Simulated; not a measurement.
The aim was a calculation of Ga (SMILES [Ga]), doublet with HF/def2-SV(P).

Input for the program:
Input:
```yaml
crystal:
  periodic: [false, false, false]
  atoms:
    - {symbol: Ga, position_ang: [0.00000000, 0.00000000, 0.00000000]}
basis:
  gaussian:
    orbitals: def2-SV_P_.json
hamiltonian:
  xc: hf
magnetization: {spin_polarized: true, initial_magnetization: 1}
total_charge: 0.5
```
The basis file holds def2-SV(P) in the JSON format of the Basis Set Exchange.

Output, abridged:

```
Error: invalid value for `total_charge`: a molecule in open space takes a whole number
```

**Question.** Why isn't this the intended calculation, and what should change?

**Answer.** The charge isn't a whole number. The program stops before any SCF cycle: `Error: invalid value for 'total_charge': a molecule in open space takes a whole number`. Mend: a whole number.
```diff
 magnetization: {spin_polarized: true, initial_magnetization: 1}
-total_charge: 0.5
```
The mended run converges to -1922.97414 Eh.
